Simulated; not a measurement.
Results of a calculation; reference values are marked as such.
All-electron atom: Rn+ in [Hg] 6p5 (the NIST ground configuration). Code: a radial shooting solver on a logarithmic mesh with Libxc functionals. Model: Dirac Kohn-Sham, PBE, spin-unpolarised, spherical densities, finite nucleus; open shells are shared between the two j in proportion to 2j + 1; Fermi nuclear charge, rms radius 5.6915 fm.

Unscreened Slater integrals over Kohn-Sham orbitals (hartree). Large and small components are both included. Empty in this configuration: 7s1/2.

integral             value
F0(6p3/2,6p3/2)    0.37021
F2(6p3/2,6p3/2)    0.20081
F0(6p3/2,6p1/2)    0.39184
G2(6p3/2,6p1/2)    0.20417
F0(6p3/2,6s1/2)    0.41465
G1(6p3/2,6s1/2)    0.24293
F0(6p3/2,5d5/2)    0.45816
F2(6p3/2,5d5/2)    0.14082
G1(6p3/2,5d5/2)   0.045131
G3(6p3/2,5d5/2)   0.040961
F0(6p3/2,7s1/2)    0.22582
G1(6p3/2,7s1/2)   0.030086
F0(6p1/2,6p1/2)    0.41930
F0(6p1/2,6s1/2)    0.44933
G1(6p1/2,6s1/2)    0.30217
F0(6p1/2,5d5/2)    0.51038
G3(6p1/2,5d5/2)   0.063945
F0(6p1/2,7s1/2)    0.22952
G1(6p1/2,7s1/2)   0.019008
F0(6s1/2,6s1/2)    0.48880
F0(6s1/2,5d5/2)    0.57767
G2(6s1/2,5d5/2)    0.11312
F0(6s1/2,7s1/2)    0.23342
G0(6s1/2,7s1/2)   0.010304
F0(5d5/2,5d5/2)    0.82573
F2(5d5/2,5d5/2)    0.43557
F4(5d5/2,5d5/2)    0.29376
F0(5d5/2,7s1/2)    0.24286
G2(5d5/2,7s1/2)  0.0095239
F0(7s1/2,7s1/2)    0.18633

Timing: the run behind this needed 0.17 s of wall time on one thread of Arm Neoverse V2. The host was shared with other jobs.
